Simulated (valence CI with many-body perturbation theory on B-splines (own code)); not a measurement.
Values are calculated unless marked as measured or tabulated.
Sensitivity of CI+MBPT for Th⁵⁰⁺

Level of theory: valence CI with perturbative core correlation (CI+MBPT): four valence electrons over a frozen Dirac-Fock core [Kr], a basis of 6 s, 6 p, 5 d, 5 f, 1 g functions for each j, with the one-electron correlation potential Σ1, the two-electron term Σ2, the three-electron term Σ3, Breit, model QED; selected CI, second order for the rest, scaled by the run's own slope (own B-spline code, finite nucleus).

The last digits are not significant, and no measured levels were compared; by estimate large intervals hold to a few tenths of a per cent, small ones and those within an open d or f shell to about a per cent. Only levels of the ground parity were solved; by the run's estimate the other parity begins above the list, which can be wrong where configurations are misplaced.

The reference run has the lowest level (4d3/2^4) J=0 and an ionisation energy of 2865.57 eV. Its largest variational space holds 8971 state functions.

Levels are named by their leading jj configuration (3d3/2^4 stands for four electrons in 3d with j = 3/2), which in mixed levels can hold well under half, so a name can repeat and another be missing. Letters in brackets count levels of one name in rising energy.

Changed runs:
A. QED terms on → off
B. correlating orbitals by l 3 3 3 3 1 → 5 4 5 1 2; scale of Σ1 1 → 1.1
C. scale of Σ1 1 → 0; scale of Σ2 1 → 0; three-electron term on → off
D. size limit of the variational space 10000 → 100; second order for the rest on → off (bad on purpose)

Excitation energies of the reference run in cm⁻¹, and shifts in cm⁻¹:

```tsv
Level	Reference	A	B	C	D
(4d3/2^3 4d5/2) J=1	379069	-1026	+83	-2857	+1619
(4d3/2^3 4d5/2) J=4	432433	-1027	+99	+1339	+3367
(4d3/2^3 4d5/2) J=2	444759	-1045	+108	+194	+3443
(4d3/2^3 4d5/2) J=3	457312	-1038	+114	+1731	+3185
(4d3/2^2 4d5/2^2) J=2 [a]	794461	-2035	+195	-4084	+2462
(4d3/2^2 4d5/2^2) J=0 [a]	795315	-2050	+208	-4859	+556
(4d3/2^2 4d5/2^2) J=4 [a]	810438	-2056	+190	-2455	+2655
(4d3/2^2 4d5/2^2) J=3 [a]	815731	-2056	+192	-1978	+2580
(4d3/2^2 4d5/2^2) J=5	834223	-2050	+190	+348	+2217
(4d3/2^2 4d5/2^2) J=6	849565	-2052	+189	+1625	+1945
(4d3/2^2 4d5/2^2) J=1	853253	-2061	+218	-1700	+2347
(4d3/2^2 4d5/2^2) J=3 [b]	864895	-2045	+217	+308	+3444
Ionisation energy (eV)	2865.57	-0.18	+0.29	-5.68	+0.05
```

Cost: 5 timed runs behind this took 30 to 36 s of wall time each (median 36 s), on one thread of Arm Neoverse V1. The hosts were shared, so the times are rough.
